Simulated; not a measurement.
A set of 12 reactions (ligand exchange), with CCSD(T)/CBS values in kJ/mol:

| reaction | ΔE |
| --- | --- |
| `[O]=[W]([F])([Cl])([Cl])[Cl]` + H–F → `[O]=[W]([F])([F])([Cl])[Cl]` + HCl | -10.4 |
| `CCB(C)[SiH3]` + H–F → `CCB(C)F` + SiH₄ | -173.1 |
| `CB(F)O[SiH3]` + `OBF` → `FBO[SiH3]` + `CB(O)F` | 0.3 |
| `CSP` + `N=C(F)F` → `FC(F)=NP` + CH₃SH | 36.4 |
| `O=C(O)C[SiH2]F` + `N=CF` → `F/C=N/[SiH2]F` + `CC(=O)O` | -65.0 |
| `C/N=[C](\C)[GaH2]` + `CCN` → `CC[NH][GaH2]` + `C/C=N/C` | -92.1 |
| `O[SiH2]/C=C\[SiH](O)F` + `O[SiH2]F` → `O[SiH](F)O[SiH2]F` + `C=C[SiH2]O` | -122.0 |
| `C[CH2][Zn][CH3]` + H–F → `[CH3][Zn][F]` + `CC` | -121.6 |
| `O[CH]([SiH3])[SnH3]` + `O[SiH](S)Cl` → `[SiH3]O[SiH](S)Cl` + `O[CH2][SnH3]` | -107.5 |
| `BN[SiH2]C=C` + HCl → `BN[SiH2]Cl` + `C=C` | -99.3 |
| `BB(C)O` + H₂S → `BB(O)S` + CH₄ | -75.6 |
| `[F][Ga]([SH])[Cl]` + NH₃ → `[NH2][Ga]([SH])[Cl]` + H–F | 31.5 |

Gas-phase electronic energies from the program, PBE0-D4/def2-TZVP geometries. CCSD(T)/CBS is the MP2 limit (def2-TZVPP, def2-QZVPP) plus CCSD(T) − MP2 in def2-TZVPP, frozen cores. This one scheme is used for every species. Double bonds are as drawn, so ΔE can hold a change between cis and trans. DFT in def2-TZVPP. B3LYP here is the variant with VWN-RPA as its local correlation; programs differ in this. def2 core potentials past Kr. For Ga, Sn, W outer-core shells are correlated without core-valence functions, which leaves a few kJ/mol of doubt a bond. Scalar relativity is left out up to krypton. One conformer a species, not always the lowest.

(1) Give the mean, mean absolute and largest difference (level minus CCSD(T)/CBS, kJ/mol) for: PBE-D4, r2SCAN-D4, PBE0-D4, ωB97M-V, PBE, r2SCAN, PBE0, B3LYP, MP2/def2-TZVPP, CCSD/def2-TZVPP, CCSD(T)/def2-TZVPP, HF/def2-QZVPP, SCS-MP2/def2-QZVPP, HF/CBS(def2). (Best estimate.)

The largest T1 diagnostic in the set is 0.021, for `[O]=[W]([F])([Cl])([Cl])[Cl]` (customary mark 0.02).

CCSD(T)/CBS is a level of theory with its own doubt, and the functionals carry their triple-zeta basis error, so these figures describe this set and don't rank the functionals.

Answers

(1) The calculation gave: 
| level | mean | mean absolute | largest |
| --- | --- | --- | --- |
| PBE-D4 | 4.5 | 6.7 | 21.5 |
| r2SCAN-D4 | -1.9 | 5.5 | 15.0 |
| PBE0-D4 | 2.6 | 3.9 | 11.6 |
| ωB97M-V | -1.3 | 4.8 | -14.8 |
| PBE | 2.3 | 5.6 | 15.1 |
| r2SCAN | -2.6 | 6.0 | 16.0 |
| PBE0 | 0.6 | 3.6 | 10.2 |
| B3LYP | -5.9 | 9.1 | -21.8 |
| MP2/def2-TZVPP | -0.1 | 3.5 | 10.5 |
| CCSD/def2-TZVPP | -2.5 | 4.5 | -11.0 |
| CCSD(T)/def2-TZVPP | -0.4 | 2.9 | -6.5 |
| HF/def2-QZVPP | -15.5 | 20.1 | -38.8 |
| SCS-MP2/def2-QZVPP | -3.0 | 4.4 | -8.5 |
| HF/CBS(def2) | -15.6 | 20.2 | -38.9 |

Wall times of runs on species here (2 to 16 atoms): PBE-D4/def2-TZVPP single point (44 runs), 0.2 to 7.5 s each on 2 to 4 threads, plus one NVIDIA H100 GPU for 2 of the runs; B97M-V/def2-TZVPP single point (38 runs), 0.45 to 24 s each on 2 to 4 threads; MP2/def2-QZVPP single point (30 runs), 7 to 59 s each on 2 to 4 threads, plus one NVIDIA H100 GPU for 2 of the runs; PBE0-D4/def2-TZVP vibrational analysis (38 runs), 1.2 s to 5.7 min each on 2 to 4 threads, plus one NVIDIA H100 GPU for one of the runs. They ran on various AMD EPYC, Arm Neoverse and Intel Xeon processors (where recorded). Some hosts and some GPUs were shared, so the times are rough. The program was a development build.
